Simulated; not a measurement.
## Which isomer of CH3AlGa gives these data?

These gas-phase data were calculated for one isomer of CH3AlGa at B3LYP-D3(BJ)/def2-SVP (harmonic, unscaled wavenumbers; equilibrium rotational constants with average atomic masses):

```
rotational constants            : 140.4, 1.434, 1.433 GHz
all wavenumbers above 1500 cm⁻¹ : 3096, 3068, 2996
```

Candidates:

(1) `[CH3][Al][Ga]`, a doublet
(2) `[AlH][CH2][Ga]`, a doublet
(3) `[AlH2][CH][Ga]`, a doublet

Question: Assign the data to one candidate and say why.

Answer: Candidate (1). No mode falls between 1700 and 2050 cm⁻¹, where the Al–H stretch of (2), (3) would stand.

The same quantities for all candidates:

```tsv
	rotational constants (GHz)	wavenumbers above 1500 cm⁻¹	E above the lowest, B3LYP-D3(BJ)/def2-SVP (kcal/mol)
(1)	140.4, 1.434, 1.433	3096, 3068, 2996	0.0
(2)	26.91, 1.96, 1.868	3059, 2957, 1780	8.4
(3)	34.74, 1.804, 1.724	3047, 1910, 1908	24.3
```

Each candidate is one conformer. Open shells are spin-unrestricted. Programs: an electronic-structure code.

Time and hardware: 6 timed runs behind this (inputs of 6 atoms) took 75 s to 3.4 min of wall time each (median 1.9 min), on one thread of Intel Xeon Platinum 8259CL (Skylake/Cascade Lake). The hosts were shared, so the times are rough. The program was a development build.
